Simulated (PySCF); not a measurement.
F$_{3}$Y, charge -1, doublet, at a GFN2-xTB geometry (such geometries of metal compounds can be far from the true shape) (the multiplicity is a formal guess) (core potentials on Y).

PySCF was given this input:
```python
from pyscf import gto, scf, solvent

mol = gto.Mole()
mol.atom = '''
    Y     0.000000    0.000000    0.000000
    F    -1.615787   -1.011596    0.099059
    F    -0.017177    1.754989   -0.750749
    F     1.632964   -0.743393    0.651690
'''
mol.basis = 'def2-svp'
mol.ecp = {'Y': 'def2-svp'}
mol.charge = -1
mol.spin = 1
mol.verbose = 4
mol.build()

mf = scf.UHF(mol)
mf = mf.PCM()
mf.with_solvent.method = 'IEF-PCM'
mf.with_solvent.eps = 7.4257
mf.with_solvent.vdw_scale = 1.4
mf.kernel()
```

Task: What does this run give for the nuclear repulsion energy, Mulliken (on the basis functions themselves) charges in atom order, <S^2>?

Result: 
| Quantity | Value |
|---|---|
| nuclear repulsion energy | 121.2253 Eh |
| Mulliken (on the basis functions themselves) charges in atom order | Y1 0.72, F2 -0.57, F3 -0.57, F4 -0.57 |
| <S^2> | 0.751 |

These values belong to the state on which the SCF converged, which isn't shown to be the lowest.

Task: Roughly what does it cost on one core?

Result: around 15 core-seconds (rough).
